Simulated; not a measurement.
All-electron atom: Fl in [Rn] 5f14 6d10 7s2 7p2 (a chosen configuration; the ground configuration is not known).

Calculated with a radial shooting solver on a logarithmic mesh with Libxc functionals: Dirac Kohn-Sham, Wu-Cohen GGA, spin-unpolarised, spherical densities, finite nucleus; open shells fill j = l - 1/2 first; Fermi nuclear charge, rms radius 6.1 fm (estimated from 0.836 A^(1/3) + 0.57 fm).

Energy parts (Ry):
total: -99486.4796
kinetic: 145013.7142
electron-nucleus: -278297.1437
Hartree: 35250.2695
exchange-correlation: -1453.3196

Orbitals (lengths in bohr, moments of r in powers of bohr; r(max) is where P^2 peaks):
| orbital | occ. | eigenvalue (Ry) | r(max) | <r^4> |
|---|---|---|---|---|
| 1s1/2 | 2 | -14766.00 | 0.005022 | 5.569e-08 |
| 2s1/2 | 2 | -3026.529 | 0.03343 | 6.576e-06 |
| 2p1/2 | 2 | -2956.983 | 0.02144 | 3.359e-06 |
| 2p3/2 | 4 | -2074.004 | 0.03385 | 0.00001081 |
| 3s1/2 | 2 | -814.1282 | 0.09662 | 0.0002385 |
| 3p1/2 | 2 | -778.3433 | 0.08752 | 0.0001901 |
| 3p3/2 | 4 | -564.2346 | 0.1115 | 0.0004403 |
| 3d3/2 | 4 | -506.4241 | 0.08411 | 0.0002636 |
| 3d5/2 | 6 | -470.7129 | 0.08990 | 0.0003246 |
| 4s1/2 | 2 | -234.4648 | 0.2142 | 0.004470 |
| 4p1/2 | 2 | -216.5507 | 0.2081 | 0.004262 |
| 4p3/2 | 4 | -155.2030 | 0.2518 | 0.008742 |
| 4d3/2 | 4 | -126.9786 | 0.2378 | 0.008218 |
| 4d5/2 | 6 | -117.2739 | 0.2488 | 0.009731 |
| 4f5/2 | 6 | -80.28244 | 0.2028 | 0.007843 |
| 4f7/2 | 8 | -77.41072 | 0.2074 | 0.008481 |
| 5s1/2 | 2 | -61.78649 | 0.4259 | 0.06393 |
| 5p1/2 | 2 | -53.64122 | 0.4286 | 0.06898 |
| 5p3/2 | 4 | -35.84550 | 0.5100 | 0.1398 |
| 5d3/2 | 4 | -23.89092 | 0.5255 | 0.1818 |
| 5d5/2 | 6 | -21.40446 | 0.5480 | 0.2170 |
| 5f5/2 | 6 | -7.22757 | 0.5840 | 0.4350 |
| 5f7/2 | 8 | -6.68562 | 0.5961 | 0.4796 |
| 6s1/2 | 2 | -11.61270 | 0.8380 | 1.067 |
| 6p1/2 | 2 | -8.59146 | 0.8754 | 1.388 |
| 6p3/2 | 4 | -4.72534 | 1.067 | 3.377 |
| 6d3/2 | 4 | -1.25285 | 1.258 | 11.14 |
| 6d5/2 | 6 | -0.93944 | 1.335 | 15.89 |
| 7s1/2 | 2 | -0.97165 | 1.908 | 47.30 |
| 7p1/2 | 2 | -0.36288 | 2.251 | 145.1 |
| 7p3/2 | 0 | -0.09791 | 3.212 | 1066 |

The highest occupied level is 7p1/2 at -4.937 eV. The electron density at the nucleus is 4.192e+07 e/bohr^3. The density falls to 0.001 e/bohr^3 at r = 4.44 bohr. Summed over all electrons, <r^2> = 83.41 bohr^2, which gives a Langevin (diamagnetic) susceptibility term of -66.1 x 10^-6 cm^3/mol.

The calculation behind this took 0.29 s of wall time on one thread (processor not recorded).
